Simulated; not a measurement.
Two isomers of C2H4FNSi: A = `F[SiH]1C=NC1`, B = `FC1=C([SiH3])N1`.

Program: an electronic-structure code. Geometries: PBE0-D4/def2-TZVP. ΔE: electronic, gas phase. CBS: MP2 limit from def2 TZ/QZ plus the TZ coupled-cluster correction, frozen cores. DFT in def2-TZVPP. B3LYP here is the variant with VWN-RPA as its local correlation; programs differ in this. Close contacts that the SMILES don't draw, and that count in the energies: N···Si 2.33 Å in `F[SiH]1C=NC1`.

Q: Which is lower in electronic energy at CCSD(T)/CBS, and by how much? (Best estimate.)

A: Computed: A, by 98.9 kcal/mol.

Q: Give E(B) − E(A) in kcal/mol with CCSD(T)/def2-SVP, B3LYP-D4, HF/def2-TZVPP, B2PLYP, r2SCAN-D4, CCSD(T)/def2-TZVPP, BLYP-D4. (Best estimate.)

A: the program gave: CCSD(T)/def2-SVP 90.1, B3LYP-D4 94.1, HF/def2-TZVPP 100.9, B2PLYP 96.0, r2SCAN-D4 93.7, CCSD(T)/def2-TZVPP 97.5, BLYP-D4 90.4. None reverses the order clearly.

Q: Does the order hold for the free energy at 298.15 K (harmonic terms from PBE0-D4)? (Best estimate.)

A: Computed: Yes: G(B) − G(A) = +93.6 kcal/mol.

Largest T1 diagnostic: 0.014.

At CCSD(T), def2-SVP lies −8.8 kcal/mol from the extrapolated value and def2-TZVPP −1.4 kcal/mol. From r2SCAN to r2SCAN0 (25 % exact exchange), in def2-TZVPP and without D4, E(B) − E(A) moves by +3.1 kcal/mol.

Wall times of runs on species here (9 atoms): BLYP-D4/def2-TZVPP single point (2 runs), 2.8 to 3 s each; B3LYP-D4/def2-TZVPP single point (2 runs), 6 to 6.5 s each; PBE0-D4/def2-TZVP relaxation (2 runs), 39 to 69 s each; PBE0-D4/def2-TZVP vibrational analysis (2 runs), 3 min each. They ran on 2 threads of Arm Neoverse V1. The hosts were shared with other jobs. The program was a development build.
